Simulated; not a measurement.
Species: [Zr(F)(OH)3] (charge 0, multiplicity 1).

Problem. Give a relaxed geometry from r2SCAN-D4/def2-SVP.

Solution. One answer among several that fit: the end point of this relaxation (other conformers can exist).
Z-matrix (Å, degrees):
```
Zr
F 1 1.9254
O 1 1.9257 2 108.39
H 3 0.9578 1 174.58 2 179.68
O 1 1.9257 2 108.41 3 -120.00
H 5 0.9578 1 174.68 2 178.93
O 1 1.9258 2 108.43 3 120.01
H 7 0.9578 1 174.50 2 -179.73
```
